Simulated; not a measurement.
Values are calculated unless marked as measured or tabulated.
Species: At14+. Configuration: [Xe] 4f14 5d3.

Code: a radial shooting solver on a logarithmic mesh with Libxc functionals. Model: scalar-relativistic Kohn-Sham, PBE, spin-polarised, spherical densities, finite nucleus; open shells are filled with parallel spins first (spin-orbit coupling, left out, can overturn this in heavy ions); Fermi nuclear charge, rms radius 5.5391 fm.

Energy parts (hartree):
total: -22798.4788
kinetic: 26036.0250
electron-nucleus: -56417.1805
Hartree: 7983.8831
exchange-correlation: -401.2063

Orbitals (lengths in bohr, moments of r in powers of bohr; <r^-3> diverges for s and p1/2; r(max) is where P^2 peaks):
orbital  occ.  eigenvalue (hartree)    r(max)      <r^2>  <1/r>  <r^-3>
1s up       1             -3532.653  0.009303  0.0003253  107.2       -
1s down     1             -3532.653  0.009303  0.0003253  107.2       -
2s up       1             -648.6562   0.05433   0.004910  25.21       -
2s down     1             -648.6355   0.05433   0.004910  25.21       -
2p up       3             -553.4147   0.04555   0.004236  21.86   34180
2p down     3             -553.3975   0.04555   0.004236  21.86   34180
3s up       1             -165.6516    0.1533    0.03149  9.340       -
3s down     1             -165.6431    0.1533    0.03149  9.340       -
3p up       3             -138.6126    0.1541    0.03291  8.376    8044
3p down     3             -138.6032    0.1541    0.03291  8.376    8044
3d up       5             -112.2577    0.1256    0.02728  7.837   953.7
3d down     5             -112.2422    0.1256    0.02728  7.837   953.6
4s up       1             -46.37469    0.3432     0.1484  4.047       -
4s down     1             -46.35536    0.3432     0.1484  4.046       -
4p up       3             -37.49764    0.3631     0.1705  3.621    2028
4p down     3             -37.47934    0.3632     0.1705  3.621    2027
4d up       5             -27.60222    0.3677     0.1887  3.267   215.4
4d down     5             -27.58031    0.3677     0.1884  3.268   215.4
4f up       7             -16.77120    0.3261     0.2012  2.906   45.79
4f down     7             -16.74469    0.3261     0.2002  2.910   45.89
5s up       1             -16.06595    0.7263     0.6489  1.805       -
5s down     1             -15.94371    0.7240     0.6451  1.814       -
5p up       3             -13.32456    0.7988     0.7933  1.598   472.1
5p down     3             -13.18286    0.7960     0.7904  1.604   477.5
5d up       3             -10.10857    0.8991      1.036  1.369   44.28
5d down     0              -9.95773    0.8966      1.039  1.370   44.47

The highest occupied level is 5d up at -275.07 eV. For comparison, the ionisation energy in NIST's Atomic Spectra Database is 287 eV (theoretical). In exact Kohn-Sham theory the highest level is minus the ionisation energy, but local and semilocal functionals leave it too shallow, through self-interaction and a potential that decays too fast; potentials with the right tail come closer. Spin moment in Bohr magnetons: 3. The spin density at the nucleus is -44.46 e/bohr^3 (1s -0.77, 2s -7.61, 3s 0.19, 4s 7.54, 5s -43.81). The electron density at the nucleus is 3.807e+06 e/bohr^3 (large components only).

Timing: the calculation behind this took 0.29 s on one thread (processor not recorded).
